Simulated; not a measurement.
`Cl[SiH]1[CH2][AlH]1` + H₂O → `O[SiH]1[CH2][AlH]1` + HCl at 700 K and 1 bar (formal hydrolysis of the Si–Cl bond).

Computed with an electronic-structure code on PBE0-D4/def2-TZVP structures; ΔE is electronic, products minus reactants. CBS: MP2 limit from def2 TZ/QZ plus the TZ coupled-cluster correction, frozen cores. This one scheme is used for every species. Each species was taken in one conformer, which may not be the lowest.

| species | CCSD(T)/CBS energy (Eh) | H − E (kJ/mol) | S (J/(mol·K)) |
| --- | --- | --- | --- |
| `Cl[SiH]1[CH2][AlH]1` | -1031.32235 | 178.5 | 436.8 |
| H₂O | -76.37941 | 80.5 | 218.4 |
| `O[SiH]1[CH2][AlH]1` | -647.31415 | 216.0 | 456.2 |
| HCl | -460.38127 | 38.4 | 211.8 |

H − E and S are ideal-gas, rigid-rotor, harmonic terms from PBE0-D4/def2-TZVP, for one conformer and one mirror image of each species. 1 Eh = 2625.50 kJ/mol, R = 8.31446 J/(mol·K).

Problem. By hand: ΔE, ΔH, ΔS and ΔG.

Solution. ΔE = (-647.31415) + (-460.38127) − (-1031.32235) − (-76.37941) = 0.00634 Eh = 16.6 kJ/mol. Δ(H − E) = 216.0 + 38.4 − 178.5 − 80.5 = -4.6, so ΔH = 12.0 kJ/mol. ΔS = 456.2 + 211.8 − 436.8 − 218.4 = 12.8 J/(mol·K). ΔG = 12.0 − 700 × (12.8)/1000 = 3.0 kJ/mol.

Problem. By hand: the equilibrium constant, and the temperature at which ΔG would vanish if ΔH and ΔS stayed fixed.

Solution. log₁₀ K = −ΔG/(RT ln 10) = -0.2. ΔG = 0 at ΔH/ΔS = 938 K, though so small a ΔS makes that figure unsure.

TΔS isn't small against ΔH here. The sign of ΔG lies within the doubt. A doubt of 5 kJ/mol in ΔE shifts log₁₀ K by 0.4 here. Other conformers and mirror images would add mixing entropy, several J/(mol·K) or more a flexible species. Modes under 60 cm⁻¹, often nearly free rotors, make the harmonic entropy too high. These are equilibria of isolated gas molecules and say nothing of rates. Largest T1 diagnostic: 0.013 (customary marks: 0.02 for closed shells, 0.045 for open ones).

Wall times of runs on species here (2 to 9 atoms): PBE0-D4/def2-TZVP relaxation (4 runs), 0.65 to 83 s each; PBE0-D4/def2-TZVP vibrational analysis (4 runs), 0.8 s to 2.4 min each. They ran on 2 threads of Arm Neoverse V1 or Intel Xeon Platinum 8488C (where recorded). Some hosts were shared, so the times are rough. The program was a development build.
